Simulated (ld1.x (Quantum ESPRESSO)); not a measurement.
Values are calculated unless marked as measured or tabulated.
**Pseudopotentials across the periodic table**

Generated with ld1.x 7.5 (TM, RRKJ, ultrasoft, PAW), atompaw 4.2 or ONCVPSP 4.0.1. The cutoff is in Ry: for ld1.x and atompaw files where the sum of valence levels is converged to 10 mRy in a Bessel basis, for ONCV files where the hardest occupied wave has 1 mHa per electron of residual kinetic energy. The error is the largest all-electron minus pseudo excitation energy over each file’s own four to seven test configurations (ionisations up to +4, promotions, holes and added fractions of an electron), all of which were solved. The labels leave out finer settings (local radius, basis sizes, second energies), which also bear on the numbers. Spin-polarised tests are not counted. The rows are a selection from randomly drawn settings: files with unsolved tests, undetermined cutoffs or missed reference levels are left out.

A true bound ghost makes a file unfit for plane-wave use even where its test errors are small: the radial tests pick states by their node count and pass the ghost by.

| element | potential | cutoff (Ry) | largest error (meV) | bound ghosts |
| --- | --- | --- | --- | --- |
| C | RRKJ, PBE, scalar-relativistic, rc 1.20/1.60/1.65 (spd), local smoothed, core correction yes, reference 2s2 2p2 | 50 | +313 | none |
| P | RRKJ, PBE, scalar-relativistic, rc 1.40/1.30/1.40 (spd), local smoothed, core correction no, reference 3s2 3p3 | 55 | +50 | none |
| Ge | PAW, BP86, scalar-relativistic, rc 1.95/2.55 (sp), local smoothed, core correction yes, reference 4s2 4p2 | 8 | -337 | none |
| Zr | TM, LDA (PZ), scalar-relativistic, rc 3.10/3.65/1.85 (spd), local smoothed, core correction no, reference 4d2 5s1 5p0 | 30 | +261 | s |
| At | TM, PBE, scalar-relativistic, rc 1.65/2.30 (sp), local s, core correction no, reference 6s2 6p5 | 35 | -94 | none |

Question: Fill in the row for Nb: TM, LDA (PZ), scalar-relativistic, rc 3.30/1.80/1.70 (spd), local p, core correction no, reference 4p6 4d4 5s1 5p0.

Answer: cutoff 40 Ry, largest error +69 meV, bound ghosts: s.

Question: Fill in the row for Ge: TM, PBE, scalar-relativistic, rc 1.45/1.65/1.80 (spd), local smoothed, core correction yes, reference 4s2 4p0.5.

Answer: cutoff 35 Ry, largest error -141 meV, bound ghosts: s.

Question: Fill in the row for Cr: RRKJ, PBE, scalar-relativistic, rc 0.95/1.15/2.00 (spd), local d, core correction yes, reference 3s2 3p6 3d4.5 4s0 4p0.

Answer: cutoff 140 Ry, largest error -718 meV, bound ghosts: none.

Run times: 8 timed runs behind this took 0.89 to 2.6 s of wall time each (median 2 s), on one thread (processor not recorded).
